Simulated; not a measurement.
Reaction (substitution at a C–B bond): `C=CCB(F)F` + `CCNCC` → `C=CCN(CC)CC` + `FBF`

Isolated molecules relaxed with PBE0-D4/def2-TZVP; ΔE leaves out vibrations. CCSD(T)/CBS adds triple-zeta CCSD(T) − MP2 to the extrapolated MP2 energy (def2 sets, frozen cores). This one scheme is used for every species. Functionals use def2-TZVPP. One conformer a species, not always the lowest.

`C=CCB(F)F`:

```xyz
11

C    -0.651    0.480   -1.716
C     0.098   -0.196   -0.856
C     0.504    0.300    0.492
B     0.050   -0.598    1.690
F    -0.013   -0.119    2.920
F    -0.254   -1.875    1.543
H    -1.017    1.476   -1.490
H    -0.924    0.060   -2.677
H     0.438   -1.194   -1.124
H     1.603    0.338    0.561
H     0.167    1.327    0.658
```

`CCNCC`:

```xyz
16

C     0.811    1.964   -0.345
C     0.143    0.891   -1.197
N    -0.638   -0.103   -0.489
C     0.108   -0.947    0.421
C    -0.792   -1.998    1.037
H     1.344    2.681   -0.975
H     1.533    1.538    0.354
H     0.068    2.519    0.236
H     0.905    0.358   -1.777
H    -0.516    1.369   -1.929
H    -1.404    0.342    0.004
H     0.901   -1.435   -0.159
H     0.614   -0.388    1.226
H    -1.264   -2.602    0.260
H    -0.227   -2.656    1.701
H    -1.585   -1.533    1.630
```

`C=CCN(CC)CC`:

```xyz
23

C     0.282   -2.758   -1.477
C     0.868   -1.630   -1.101
C     0.551   -0.886    0.153
N     0.294    0.519   -0.092
C     0.284    1.312    1.122
C     1.670    1.532    1.700
C    -0.857    0.757   -0.946
C    -2.220    0.370   -0.381
H    -0.507   -3.209   -0.884
H     0.572   -3.275   -2.384
H     1.648   -1.189   -1.718
H    -0.277   -1.390    0.684
H     1.421   -0.952    0.815
H    -0.372    0.877    1.897
H    -0.147    2.285    0.868
H     2.327    1.979    0.952
H     1.617    2.200    2.563
H     2.129    0.601    2.041
H    -0.858    1.823   -1.198
H    -0.693    0.217   -1.883
H    -3.005    0.615   -1.100
H    -2.285   -0.701   -0.177
H    -2.442    0.904    0.546
```

`FBF`:

Cartesian coordinates in Å:
```
F -0.038 0.853 -0.971
B 0.027 -0.029 -0.001
F -0.828 0.078 0.991
H 0.838 -0.902 -0.019
```

| level | ΔE (eV) |
| --- | --- |
| LDA (SPW92) | 0.64 |
| r2SCAN-D4 | 0.73 |

What does CCSD(T)/CBS give? (Best estimate.)

The program gave: +0.64 eV. The listed levels differ from it by 0.00, 0.09 eV.

Largest T1 diagnostic among the species: 0.013.

The D4 term adds −0.15 eV with B3LYP and −0.09 eV with PBE0; it sums over pairs of atoms, weighted by their polarisabilities, and B3LYP, whose exchange is more repulsive, gets the larger term. Leaving LDA and LC-ωPBE aside and taking each functional with its dispersion term where it has one, the values, not all of them listed here, spread over 0.13 eV, from revPBE-D4 to B97M-V. LDA lies −0.14 eV from PBE without D4.

B3LYP here is the variant with VWN-RPA as its local correlation; programs differ in this.

CCSD(T)/CBS has its own doubt, a few kJ/mol and more with outer-core shells, so smaller differences from it don't rank the levels.

Wall times of runs on species here (4 to 23 atoms): revPBE-D4/def2-TZVPP single point (4 runs), 0.55 to 2.8 s each on 2 to 4 threads, plus one NVIDIA H100 GPU for one of the runs; PBE0-D4/def2-TZVPP single point (4 runs), 0.6 to 3.6 s each on 2 to 4 threads, plus one NVIDIA H100 GPU for one of the runs; LC-wPBE/def2-TZVPP single point (3 runs), 1.3 to 3.7 s each on 3 to 4 threads, plus one NVIDIA H100 GPU for one of the runs; B97M-V/def2-TZVPP single point (4 runs), 2.4 to 11 s each on 2 to 4 threads, plus one NVIDIA H100 GPU for one of the runs; PBE0-D4/def2-TZVP relaxation (4 runs), 5.5 to 33 s each on 2 to 4 threads, plus one NVIDIA H100 GPU for one of the runs; PBE0-D4/def2-TZVP vibrational analysis (3 runs), 14 s to 4 min each on 2 to 4 threads. They ran on AMD EPYC 9R45 or Arm Neoverse V2 (where recorded). Some hosts and some GPUs were shared with other jobs. The program was a development build.
